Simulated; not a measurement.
Reactions of CH$_{3}$ClSSi (`CS[Si]Cl`).

Calculated with an electronic-structure code (gas phase, PBE0-D4/def2-TZVP geometries, no zero-point term in ΔE). CCSD(T)/CBS adds triple-zeta CCSD(T) − MP2 to the extrapolated MP2 energy (def2 sets, frozen cores). Small cases extrapolate CCSD(T) itself. DFT in def2-TZVPP. For Se outer-core shells are correlated without core-valence functions, which leaves a few kJ/mol of doubt a bond. Scalar relativity is left out up to krypton. One conformer a species, not always the lowest.

| reaction | PBE0-D4 (eV) | MP2/CBS(def2) (eV) | CCSD(T)/CBS(def2) (eV) |
| --- | --- | --- | --- |
| `CS[Si]Cl` + `O=CCO` → `COCC=O` + `S[Si]Cl` | 0.48 | 0.51 | 0.44 |
| `CS[Si]Cl` + H₂ → `[SiH]Cl` + CH₃SH | 1.14 | 1.24 | 1.09 |
| `CS[Si]Cl` + H₂S → `S[Si]Cl` + CH₃SH | 0.00 | 0.01 | 0.00 |
| `CS[Si]Cl` + CH₃SH → `CS[Si]SC` + HCl | 0.47 | 0.46 | 0.47 |
| `CS[Si]Cl` + `Cl[SiH2][SeH]` → `C[Se][SiH2]Cl` + `S[Si]Cl` | -0.15 | -0.18 | -0.17 |
| `CS[Si]Cl` + CH₃OH → `CO[Si]Cl` + CH₃SH | -0.39 | -0.47 | -0.49 |
| `CS[Si]Cl` + HCl → `Cl[Si]Cl` + CH₃SH | -0.21 | -0.22 | -0.25 |

Largest T1 diagnostic: 0.015, for `CS[Si]SC`.

Extrapolated directly: `CS[Si]Cl` + H₂ → `[SiH]Cl` + CH₃SH; `CS[Si]Cl` + H₂S → `S[Si]Cl` + CH₃SH; `CS[Si]Cl` + HCl → `Cl[Si]Cl` + CH₃SH.

Wall times of runs on species here (2 to 11 atoms): PBE0-D4/def2-TZVPP single point (15 runs), 0.05 to 3.1 s each; PBE0-D4/def2-TZVP vibrational analysis (14 runs), 0.15 s to 2 min each. They ran on 2 to 4 threads of various AMD EPYC, Arm Neoverse and Intel Xeon processors (where recorded). Some hosts were shared, and the program was a development build.
